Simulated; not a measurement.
Kinetic energies: the exact non-interacting value of the Kohn-Sham orbitals and orbital-free approximations, as 100 (|E| - |E exact|)/|E exact|, negative where the magnitude is too small. Species: C2+ [He] 2s2; He+ 1s1; Rg [Rn] 5f14 6d10 7s1; No2+ [Rn] 5f14. All-electron calculation, non-relativistic Kohn-Sham, r2SCAN, spin-polarised, spherical densities, point nucleus; meta-GGA in the generalised Kohn-Sham scheme. Program: a radial shooting solver on a logarithmic mesh with Libxc functionals. Every spin shell is full or empty, so the densities are truly spherical. Functionals are evaluated on that one density, not self-consistently.

functional           C2+      He+       Rg     No2+
exact (hartree)  36.4055  2.00016  40075.5  32788.6
Thomas-Fermi      -10.37    -8.41    -4.14    -4.25
von Weizsacker     -9.16    0.00   -68.30   -67.38
TF + vW           +80.47   +91.59   +27.56   +28.37
TF + vW/9          -0.28    +2.70    -0.62    -0.63
LC94               -0.28    +2.21    +0.05    +0.05
APBEK              -0.26    +2.05    +0.06    +0.06
Perdew 92          -0.26    +2.72    -0.61    -0.62
Thakkar            -0.08    +2.41    -0.85    -0.83
Pearson            -4.46    -2.37    -0.74    -0.75
LKT               +52.11   +62.51   +14.09   +14.54
PG1               +44.84   +55.18   +10.95   +11.31
DePristo-Kress     -1.67    +2.84    -0.19    -0.19
Ernzerhof          +1.74    +6.59    -0.44    -0.44

Timing: 4 timed runs behind this took 0.09 to 0.58 s of wall time each, on one thread (processor not recorded).
